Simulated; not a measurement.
Polarisabilities and homonuclear dispersion coefficients (atomic units). Level of theory: non-relativistic Kohn-Sham, LDA (Slater exchange, Perdew-Wang correlation), spin-polarised, spherical densities, point nucleus; open shells are filled with parallel spins first (spin-orbit coupling, left out, can overturn this in heavy ions) (a radial shooting solver on a logarithmic mesh with Libxc functionals). Response by self-consistent Sternheimer equations with the Hartree and adiabatic LDA kernel. For heavy and open-shell atoms this level of theory can miss by tens of per cent. "Uncoupled" leaves out the induced potential. Quadrupole and octupole values are given only where no p, d or f shell is open. The Sternheimer factor gamma scales a distant field gradient at the nucleus by 1 - gamma.

[
 {"species": "No", "configuration": "[Rn] 5f14 7s2", "alpha1 (bohr^3)": "207.8", "alpha1, uncoupled": "398.7", "alpha2 (bohr^5)": "6334", "alpha3 (bohr^7)": "147600", "C6": "3510", "C8": "482600", "Sternheimer gamma": "80.3", "recommended alpha1": "110 +/- 6"},
 {"species": "No+", "configuration": "[Rn] 5f14 7s1", "alpha1 (bohr^3)": "98.25", "alpha1, uncoupled": "131.8", "alpha2 (bohr^5)": "6419", "alpha3 (bohr^7)": "21100", "C6": "916.0", "C8": "93430", "Sternheimer gamma": "332", "recommended alpha1": "-"},
 {"species": "No2+", "configuration": "[Rn] 5f14", "alpha1 (bohr^3)": "7.883", "alpha1, uncoupled": "16.29", "alpha2 (bohr^5)": "23.47", "alpha3 (bohr^7)": "181.4", "C6": "59.81", "C8": "962.2", "Sternheimer gamma": "-130", "recommended alpha1": "-"},
 {"species": "No3+", "configuration": "[Rn] 5f13", "alpha1 (bohr^3)": "6.231", "alpha1, uncoupled": "12.47", "alpha2 (bohr^5)": "-", "alpha3 (bohr^7)": "-", "C6": "43.51", "C8": "-", "Sternheimer gamma": "-", "recommended alpha1": "-"},
 {"species": "No4+", "configuration": "[Rn] 5f12", "alpha1 (bohr^3)": "5.145", "alpha1, uncoupled": "10.04", "alpha2 (bohr^5)": "-", "alpha3 (bohr^7)": "-", "C6": "33.17", "C8": "-", "Sternheimer gamma": "-", "recommended alpha1": "-"},
 {"species": "No5+", "configuration": "[Rn] 5f11", "alpha1 (bohr^3)": "4.371", "alpha1, uncoupled": "8.366", "alpha2 (bohr^5)": "-", "alpha3 (bohr^7)": "-", "C6": "26.12", "C8": "-", "Sternheimer gamma": "-", "recommended alpha1": "-"},
 {"species": "No6+", "configuration": "[Rn] 5f10", "alpha1 (bohr^3)": "3.789", "alpha1, uncoupled": "7.136", "alpha2 (bohr^5)": "-", "alpha3 (bohr^7)": "-", "C6": "21.07", "C8": "-", "Sternheimer gamma": "-", "recommended alpha1": "-"}
]

Recommended values: Schwerdtfeger and Nagle, table of static dipole polarisabilities (2023 update), measured or computed.

Beside tabulated values, note that relativity, absent from the non-relativistic runs, is large for the heavy elements.

Time and hardware: 7 timed runs behind this needed 3.7 to 4.2 s of wall time each (median 3.8 s), on one thread (processor not recorded).
